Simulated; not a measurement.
The gradient vanishes at this geometry of [Nb(O)Cl3]+ (point group Cs).

```xyz
5

Nb    -0.0047    -0.0030     0.0112
O      1.4217    -0.6105    -0.7641
Cl     0.6941     0.9352     1.9578
Cl    -0.7649     1.4829    -1.5536
Cl    -1.3462    -1.8045     0.3488
```
Charge +1, spin multiplicity 2.

**Question.** Is this stationary point a minimum or a saddle point for PBE/def2-TZVP with def2 ECPs, unrestricted? Give the evidence from the Hessian.

**Answer.** Minimum. Vibrational wavenumbers (cm⁻¹): 79, 88, 109, 171, 180, 330 (the lowest ones). No other multiplicity that converged ends lower. At this point <S²> = 0.76. Spin–orbit coupling is left out, which matters for heavy atoms.
